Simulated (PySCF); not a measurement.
PySCF job for Ga(H)2(Cl)(OH2) (ClGaH₄O), SMILES O.[Cl][GaH2] (of its parts, which are bonded in the computed structure), neutral, multiplicity 1, CAM-B3LYP/def2-TZVPD. Geometry optimised at ωB97X-D3(BJ)/def2-SVP.

```python
import numpy as np
from pyscf import gto, scf, dft, lo
from pyscf.data import radii
from pyscf.prop.polarizability import rks as pol

mol = gto.M(
    atom='''
    Ga    0.68712013   -0.24099656   -0.00384211
    H     1.14402525   -1.16679946    1.16102060
    H     1.55374919    0.37857543   -1.14933144
    Cl   -1.44450067   -0.47849844   -0.55021311
    O     0.12263218    1.56413477    1.00596192
    H    -0.84065789    1.51748506    0.86720579
    H     0.41761310    2.36302788    0.54613798
    ''',
    basis='def2-TZVPD',
    charge=0,
    spin=0,
    max_memory=1600,
    verbose=4,
)
mf = dft.RKS(mol, xc='cam-b3lyp').density_fit(auxbasis='def2-universal-jkfit')
mf.grids.level = 3
mf.conv_tol = 1e-10
mf.max_cycle = 100
mf.kernel()
mf.analyze()

# [left out here: the lines that compute and print the populations, bond orders, multipoles and polarizability]
```

It prints:

```
PySCF version 2.14.0

[INPUT] verbose = 4
[INPUT] num. atoms = 7
[INPUT] num. electrons = 60
[INPUT] charge = 0
[INPUT] spin (= nelec alpha-beta = 2S) = 0
[INPUT] symmetry False subgroup None
[INPUT] Mole.unit = angstrom
[INPUT] Symbol           X                Y                Z      unit          X                Y                Z       unit  Magmom
[INPUT]  1 Ga     0.687120130000  -0.240996560000  -0.003842110000 AA    1.298468860376  -0.455417495362  -0.007260535640 Bohr   0.0
[INPUT]  2 H      1.144025250000  -1.166799460000   1.161020600000 AA    2.161894402087  -2.204931421690   2.194010958978 Bohr   0.0
[INPUT]  3 H      1.553749190000   0.378575430000  -1.149331440000 AA    2.936160435365   0.715403880189  -2.171921647952 Bohr   0.0
[INPUT]  4 Cl    -1.444500670000  -0.478498440000  -0.550213110000 AA   -2.729710653051  -0.904231002632  -1.039752088045 Bohr   0.0
[INPUT]  5 O      0.122632180000   1.564134770000   1.005961920000 AA    0.231741234258   2.955786337210   1.900992520542 Bohr   0.0
[INPUT]  6 H     -0.840657890000   1.517485060000   0.867205790000 AA   -1.588613176555   2.867631161519   1.638781436737 Bohr   0.0
[INPUT]  7 H      0.417613100000   2.363027880000   0.546137980000 AA    0.789174385031   4.465475517912   1.032051208423 Bohr   0.0

nuclear repulsion = 269.472189797957
number of shells = 68
number of NR pGTOs = 277
number of NR cGTOs = 176
basis = def2-TZVPD
ecp = {}


******** <class 'pyscf.df.df_jk.DFRKS'> ********
method = DFRKS
initial guess = minao
damping factor = 0
level_shift factor = 0
DIIS = <class 'pyscf.scf.diis.CDIIS'>
diis_start_cycle = 1
diis_space = 8
diis_damp = 0
SCF conv_tol = 1e-10
SCF conv_tol_grad = None
SCF max_cycles = 100
direct_scf = False
XC library pyscf.dft.libxc version 7.1.2
    S. Lehtola, C. Steigemann, M. J. T. Oliveira, and M. A. L. Marques,  SoftwareX 7, 1–5 (2018)
XC functionals = cam-b3lyp
    T. Yanai, D. P. Tew, and N. C. Handy,  Chem. Phys. Lett. 393, 51 (2004)
radial grids:
    Treutler-Ahlrichs [JCP 102, 346 (1995); DOI:10.1063/1.469408] (M4) radial grids

becke partition: Becke, JCP 88, 2547 (1988); DOI:10.1063/1.454033
pruning grids: <function nwchem_prune>
grids dens level: 3
symmetrized grids: False
atomic radii adjust function: <function treutler_atomic_radii_adjust>
small_rho_cutoff = 0
Set gradient conv threshold to 1e-05
Initial guess from minao.
tot grids = 93104
******** <class 'pyscf.df.df.DF'> ********
auxbasis = def2-universal-jkfit
Create RSH-DF object <pyscf.df.df.DF object> for omega=0.33
******** <class 'pyscf.df.df.DF'> ********
auxbasis = auxmol.basis = def2-universal-jkfit
init E= -2462.32092587885
  HOMO = -0.323087417397446  LUMO = -0.0273169121335162  gap/eV = 8.04833
cycle= 1 E= -2462.79491625736  delta_E= -0.474  |g|= 0.921  |ddm|= 1.79
  HOMO = -0.300199198302393  LUMO = -0.011172843314924  gap/eV = 7.86481
cycle= 2 E= -2462.76079934934  delta_E= 0.0341  |g|= 1.14  |ddm|= 1.13
  HOMO = -0.33574160564381  LUMO = -0.014828345903363  gap/eV = 8.73249
cycle= 3 E= -2462.90354912521  delta_E= -0.143  |g|= 0.0508  |ddm|= 0.598
  HOMO = -0.345879805518691  LUMO = -0.00919921499373818  gap/eV = 9.16155
cycle= 4 E= -2462.90400568684  delta_E= -0.000457  |g|= 0.0301  |ddm|= 0.0641
  HOMO = -0.344222251393712  LUMO = -0.00952500715748065  gap/eV = 9.10758
cycle= 5 E= -2462.90416265504  delta_E= -0.000157  |g|= 0.00666  |ddm|= 0.022
  HOMO = -0.344054430790125  LUMO = -0.00934915765630412  gap/eV = 9.10779
cycle= 6 E= -2462.90416935409  delta_E= -6.7e-06  |g|= 0.00341  |ddm|= 0.00674
  HOMO = -0.344202725912811  LUMO = -0.00939505109142513  gap/eV = 9.11058
cycle= 7 E= -2462.90417096862  delta_E= -1.61e-06  |g|= 0.000328  |ddm|= 0.00223
  HOMO = -0.34417271257105  LUMO = -0.00940260515487392  gap/eV = 9.10956
cycle= 8 E= -2462.90417101581  delta_E= -4.72e-08  |g|= 8.71e-05  |ddm|= 0.000617
  HOMO = -0.34417491966384  LUMO = -0.00940456773269924  gap/eV = 9.10957
cycle= 9 E= -2462.90417101874  delta_E= -2.93e-09  |g|= 2.5e-05  |ddm|= 0.000114
  HOMO = -0.344176343305616  LUMO = -0.00940393187713285  gap/eV = 9.10962
cycle= 10 E= -2462.90417101903  delta_E= -2.94e-10  |g|= 6.09e-06  |ddm|= 3.85e-05
  HOMO = -0.344175711807813  LUMO = -0.00940408363649596  gap/eV = 9.10960
cycle= 11 E= -2462.90417101904  delta_E= -5.46e-12  |g|= 3.49e-06  |ddm|= 1.07e-05
  HOMO = -0.344176019299519  LUMO = -0.00940411096902672  gap/eV = 9.10961
Extra cycle  E= -2462.90417101903  delta_E= 5.46e-12  |g|= 4.32e-06  |ddm|= 4.32e-06
converged SCF energy = -2462.90417101903
**** SCF Summaries ****
Total Energy =                       -2462.904171019034948
Nuclear Repulsion Energy =             269.472189797957014
One-electron Energy =                -3963.428784230893143
Two-electron Energy =                 1231.052423413901124
Two-electron Coulomb Energy =         1344.581390842197152
DFT Exchange-Correlation Energy =     -113.528967428295928
HOMO-LUMO gap [eV] =                     9.109607626233082
**** MO energy ****
[...]
MO #175 energy= 25.3143877784404   occ= 0
MO #176 energy= 43.7275910244792   occ= 0
 ** Mulliken pop on meta-lowdin orthogonal AOs  **
 ** Mulliken pop  **
pop of  0 Ga 1s           1.99997
pop of  0 Ga 2s           1.99964
pop of  0 Ga 3s           1.99768
pop of  0 Ga 4s           1.02976
pop of  0 Ga 5s           0.00561
pop of  0 Ga 6s           0.00066
pop of  0 Ga 7s           0.00065
pop of  0 Ga 2px          1.99996
pop of  0 Ga 2py          1.99996
pop of  0 Ga 2pz          1.99996
pop of  0 Ga 3px          1.99981
pop of  0 Ga 3py          1.99980
pop of  0 Ga 3pz          1.99984
pop of  0 Ga 4px          0.48394
pop of  0 Ga 4py          0.41899
pop of  0 Ga 4pz          0.63536
pop of  0 Ga 5px          0.00906
pop of  0 Ga 5py          0.00478
pop of  0 Ga 5pz          0.00819
pop of  0 Ga 6px          0.00015
pop of  0 Ga 6py          0.00015
pop of  0 Ga 6pz          0.00018
pop of  0 Ga 3dxy         1.99883
pop of  0 Ga 3dyz         1.99789
pop of  0 Ga 3dz^2        1.99873
pop of  0 Ga 3dxz         1.99832
pop of  0 Ga 3dx2-y2      1.99874
pop of  0 Ga 4dxy         0.00213
pop of  0 Ga 4dyz         0.00232
pop of  0 Ga 4dz^2        0.00143
pop of  0 Ga 4dxz         0.00273
pop of  0 Ga 4dx2-y2      0.00242
pop of  0 Ga 5dxy         0.00172
pop of  0 Ga 5dyz         0.00073
pop of  0 Ga 5dz^2        0.00101
pop of  0 Ga 5dxz         0.00142
pop of  0 Ga 5dx2-y2      0.00118
pop of  0 Ga 6dxy         0.00030
pop of  0 Ga 6dyz         0.00026
pop of  0 Ga 6dz^2        0.00022
pop of  0 Ga 6dxz         0.00031
pop of  0 Ga 6dx2-y2      0.00049
pop of  0 Ga 7dxy         0.00021
pop of  0 Ga 7dyz         0.00011
pop of  0 Ga 7dz^2        0.00010
pop of  0 Ga 7dxz         0.00018
pop of  0 Ga 7dx2-y2      0.00023
pop of  0 Ga 4f-3         0.00049
pop of  0 Ga 4f-2         0.00062
pop of  0 Ga 4f-1         0.00017
pop of  0 Ga 4f+0         0.00024
pop of  0 Ga 4f+1         0.00060
pop of  0 Ga 4f+2         0.00069
pop of  0 Ga 4f+3         0.00045
pop of  1 H 1s            1.07389
pop of  1 H 2s            0.00172
pop of  1 H 3s            0.00038
pop of  1 H 2px           0.00046
pop of  1 H 2py           0.00095
pop of  1 H 2pz           0.00128
pop of  1 H 3px           0.00079
pop of  1 H 3py           0.00034
pop of  1 H 3pz           0.00045
pop of  2 H 1s            1.08896
pop of  2 H 2s            0.00140
pop of  2 H 3s            0.00052
pop of  2 H 2px           0.00074
pop of  2 H 2py           0.00030
pop of  2 H 2pz           0.00140
pop of  2 H 3px           0.00066
pop of  2 H 3py           0.00037
pop of  2 H 3pz           0.00042
pop of  3 Cl 1s           1.99999
pop of  3 Cl 2s           1.99969
pop of  3 Cl 3s           1.85654
pop of  3 Cl 4s           0.00204
pop of  3 Cl 5s           0.00086
pop of  3 Cl 6s           0.00031
pop of  3 Cl 2px          1.99990
pop of  3 Cl 2py          1.99991
pop of  3 Cl 2pz          1.99991
pop of  3 Cl 3px          1.66936
pop of  3 Cl 3py          1.92528
pop of  3 Cl 3pz          1.92699
pop of  3 Cl 4px          0.00114
pop of  3 Cl 4py          0.00198
pop of  3 Cl 4pz          0.00257
pop of  3 Cl 5px          0.00023
pop of  3 Cl 5py          0.00023
pop of  3 Cl 5pz          0.00030
pop of  3 Cl 6px          0.00021
pop of  3 Cl 6py          0.00040
pop of  3 Cl 6pz          0.00039
pop of  3 Cl 7px          0.00007
pop of  3 Cl 7py          0.00008
pop of  3 Cl 7pz          0.00007
pop of  3 Cl 3dxy         0.00184
pop of  3 Cl 3dyz         0.00060
pop of  3 Cl 3dz^2        0.00166
pop of  3 Cl 3dxz         0.00250
pop of  3 Cl 3dx2-y2      0.00455
pop of  3 Cl 4dxy         0.00017
pop of  3 Cl 4dyz         0.00028
pop of  3 Cl 4dz^2        0.00022
pop of  3 Cl 4dxz         0.00026
pop of  3 Cl 4dx2-y2      0.00042
pop of  3 Cl 5dxy         0.00012
pop of  3 Cl 5dyz         0.00019
pop of  3 Cl 5dz^2        0.00009
pop of  3 Cl 5dxz         0.00014
pop of  3 Cl 5dx2-y2      0.00009
pop of  3 Cl 4f-3         0.00009
pop of  3 Cl 4f-2         0.00003
pop of  3 Cl 4f-1         0.00001
pop of  3 Cl 4f+0         0.00008
pop of  3 Cl 4f+1         0.00012
pop of  3 Cl 4f+2         0.00011
pop of  3 Cl 4f+3         0.00019
pop of  4 O 1s            1.99995
pop of  4 O 2s            1.60465
pop of  4 O 3s            0.00184
pop of  4 O 4s            0.00094
pop of  4 O 5s            0.00058
pop of  4 O 6s            0.00016
pop of  4 O 2px           1.47632
pop of  4 O 2py           1.57967
pop of  4 O 2pz           1.86692
pop of  4 O 3px           0.00329
pop of  4 O 3py           0.00267
pop of  4 O 3pz           0.00312
pop of  4 O 4px           0.00068
pop of  4 O 4py           0.00071
pop of  4 O 4pz           0.00077
pop of  4 O 5px           0.00036
pop of  4 O 5py           0.00033
pop of  4 O 5pz           0.00088
pop of  4 O 3dxy          0.00072
pop of  4 O 3dyz          0.00348
pop of  4 O 3dz^2         0.00239
pop of  4 O 3dxz          0.00213
pop of  4 O 3dx2-y2       0.00250
pop of  4 O 4dxy          0.00033
pop of  4 O 4dyz          0.00034
pop of  4 O 4dz^2         0.00039
pop of  4 O 4dxz          0.00049
pop of  4 O 4dx2-y2       0.00008
pop of  4 O 5dxy          0.00042
pop of  4 O 5dyz          0.00033
pop of  4 O 5dz^2         0.00025
pop of  4 O 5dxz          0.00024
pop of  4 O 5dx2-y2       0.00074
pop of  4 O 4f-3          0.00003
pop of  4 O 4f-2          0.00009
pop of  4 O 4f-1          0.00007
pop of  4 O 4f+0          0.00024
pop of  4 O 4f+1          0.00018
pop of  4 O 4f+2          0.00009
pop of  4 O 4f+3          0.00036
pop of  5 H 1s            0.60737
pop of  5 H 2s            0.00496
pop of  5 H 3s            0.00553
pop of  5 H 2px           0.00168
pop of  5 H 2py           0.00089
pop of  5 H 2pz           0.00225
pop of  5 H 3px           0.00039
pop of  5 H 3py           0.00121
pop of  5 H 3pz           0.00064
pop of  6 H 1s            0.61146
pop of  6 H 2s            0.00541
pop of  6 H 3s            0.00574
pop of  6 H 2px           0.00088
pop of  6 H 2py           0.00143
pop of  6 H 2pz           0.00207
pop of  6 H 3px           0.00115
pop of  6 H 3py           0.00025
pop of  6 H 3pz           0.00039
 [note: PySCF takes these on meta-Lowdin orbitals]
 ** Mulliken atomic charges  **
charge of    0Ga =      0.39064
charge of    1H =     -0.08026
charge of    2H =     -0.09477
charge of    3Cl =     -0.40221
charge of    4O =     -0.55972
charge of    5H =      0.37507
charge of    6H =      0.37124
Dipole moment(X, Y, Z, Debye):  1.10296,  3.40096,  0.87968
Mulliken charges [ 0.547  -0.1371 -0.1563 -0.4247 -0.5416  0.3507  0.3621] spin [0. 0. 0. 0. 0. 0. 0.]
lowdin charges [ 0.1841 -0.1045 -0.1029  0.0347 -0.1298  0.0316  0.0869] spin [0. 0. 0. 0. 0. 0. 0.]
meta_lowdin charges [ 0.3906 -0.0803 -0.0948 -0.4022 -0.5597  0.3751  0.3712] spin [0. 0. 0. 0. 0. 0. 0.]
IAO charges [ 0.5444 -0.1504 -0.162  -0.4113 -0.6038  0.3923  0.3909] spin [0. 0. 0. 0. 0. 0. 0.]
bond order Ga1-H2: Mayer 0.949, Wiberg (Lowdin) 0.863
bond order Ga1-H3: Mayer 0.935, Wiberg (Lowdin) 0.850
bond order H2-H3: Mayer 0.039, Wiberg (Lowdin) 0.116
bond order Ga1-Cl4: Mayer 0.861, Wiberg (Lowdin) 1.681
bond order H2-Cl4: Mayer 0.027, Wiberg (Lowdin) 0.148
bond order H3-Cl4: Mayer 0.030, Wiberg (Lowdin) 0.144
bond order Ga1-O5: Mayer 0.324, Wiberg (Lowdin) 0.735
bond order H2-O5: Mayer 0.010, Wiberg (Lowdin) 0.109
bond order H3-O5: Mayer 0.011, Wiberg (Lowdin) 0.117
bond order Cl4-O5: Mayer -0.036, Wiberg (Lowdin) 0.254
bond order Cl4-H6: Mayer 0.095, Wiberg (Lowdin) 0.164
bond order O5-H6: Mayer 0.830, Wiberg (Lowdin) 1.145
bond order O5-H7: Mayer 0.867, Wiberg (Lowdin) 1.176
bond order H6-H7: Mayer 0.015, Wiberg (Lowdin) 0.108
dipole / D [1.103  3.401  0.8797] traceless quadrupole (Buckingham) / D A [[-4.976  -2.3766 -2.8532]
 [-2.3766 10.4143  2.7085]
 [-2.8532  2.7085 -5.4383]]
ESP charges [ 0.5727 -0.1623 -0.1999 -0.3809 -0.5778  0.3504  0.398 ]
Isotropic polarizability 53.5508743149
Polarizability anisotropy 8.1858574865
 [note: both in bohr^3; this anisotropy is taken from the diagonal elements only, so it depends on the axes. The off-diagonal elements (xy 1.39, xz 2.06, yz -0.65) make the rotationally invariant anisotropy larger]
```

The calculation finished and met its thresholds.

Cost: roughly 60 core-seconds.
